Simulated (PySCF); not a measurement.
Compound: Zr(1,3-C5H3Me2)Cl3, C₇H₉Cl₃Zr (singlet state).
Geometry (PBE0-D3(BJ)/def2-SVP, Å), atoms numbered from 1 in this order:
```
atom  x, y, z in Å
Zr1    0.2361    0.2859   -1.5855
C2     2.0271   -1.6248    0.7301
C3     0.9622   -0.5812    0.6368
C4    -0.4371   -0.8055    0.5376
C5    -1.1130    0.4445    0.4961
C6    -2.5896    0.6545    0.4052
C7    -0.1157    1.4530    0.5662
C8     1.1523    0.8265    0.6493
H9     2.9666   -1.2778    0.2787
H10    2.2262   -1.8703    1.7858
H11    1.7257   -2.5532    0.2244
H12   -0.9175   -1.7823    0.4861
H13   -3.0284    0.7167    1.4143
H14   -2.8285    1.5870   -0.1248
H15   -3.0805   -0.1763   -0.1212
H16   -0.3004    2.5263    0.5345
H17    2.1165    1.3329    0.6894
Cl18   2.4719    0.2794   -2.3477
Cl19  -0.8079    2.1616   -2.5681
Cl20  -0.8034   -1.5827   -2.5879
```

NICS = −σ at a ghost point: NICS(0) at the centroid of the ring atoms, NICS(1) 1 Å to either side along the normal of their mean plane, zz for the tensor component along that normal. Level: GIAO KT2/pcSseg-1 (def2-TZVP on Zr) (PySCF, non-relativistic apart from core potentials, gas phase) on the PBE0-D3(BJ)/def2-SVP geometry, one conformer. Atoms past krypton carry core potentials. Spin–orbit coupling is left out although an atom past zinc is present.

Ring bond lengths (Å): C3–C4 1.421, C4–C5 1.422, C5–C7 1.420, C7–C8 1.417, C8–C3 1.421.

Q: Give the NICS values of each ring in ppm.

A: 
| ring | type | NICS(0) | NICS(1), two faces | NICS(1)zz, two faces | rms pucker (Å) | centre to ring atoms, mean (Å) |
| --- | --- | --- | --- | --- | --- | --- |
| C3–C4–C5–C7–C8 | 5-membered carbocycle | -17.2 | -26.1 / -10.4 | -14.2 / -24.1 | 0.00 | 1.21 |

Q: What can be read from them?

A: 
- C3–C4–C5–C7–C8: mean NICS(1)zz -19.2 ppm, shielded. C3, C4, C5, C7, C8 have four or more neighbours, so the value isn't read as a sign of a π ring current. The two faces differ by 9.9 ppm, so no symmetry operation interchanges them.

Q: At the second NICS(1) probe listed for ring C3–C4–C5–C7–C8, 1 Å off the ring, what do the in-plane components average?

A: The isotropic value is a third of the trace: (3 × -10.4 − (-24.1))/2 = -3.6 ppm.

Q: How shielded are the nuclei of the rings and their hydrogens (means over atoms taken as equivalent)?

A: 
```csv
atoms,environment,σ isotropic (ppm),"principal values of the symmetric part, first atom (ppm)"
C3 (×2),carbon bonded to 3 C and Zr,56.7,"9.5, 15.1, 145.6"
C4,"carbon bonded to 2 C, Zr and H",70.9,"16.2, 57.5, 138.9"
C7 (×2),"carbon bonded to 2 C, Zr and H",70.9,"13.3, 54.0, 145.1"
H12,hydrogen on carbon,25.06,"24.1, 25.0, 26.1"
H16 (×2),hydrogen on carbon,24.96,"23.4, 24.6, 26.9"
```

Q: How do the values depend on the level or the medium?

A: 
```json
{"level": "KT2/pcSseg-1 (def2-TZVP on Zr), gas", "NICS(0), C3–C4–C5–C7–C8": "-17.2", "mean NICS(1)zz, C3–C4–C5–C7–C8": "-19.2"}
{"level": "PBE0/pcSseg-1 (def2-TZVP on Zr), gas", "NICS(0), C3–C4–C5–C7–C8": "-17.5", "mean NICS(1)zz, C3–C4–C5–C7–C8": "-22.3"}
```

The geometry is the same throughout.

Hardware: an Arm Neoverse N1 with one thread, shared host with 64 logical CPUs at a one-minute load of 61. Cost: 4.1 min of wall time, 1.4 GiB resident at most. This is the whole shielding run at KT2/pcSseg-1 (def2-TZVP on Zr), SCF included.
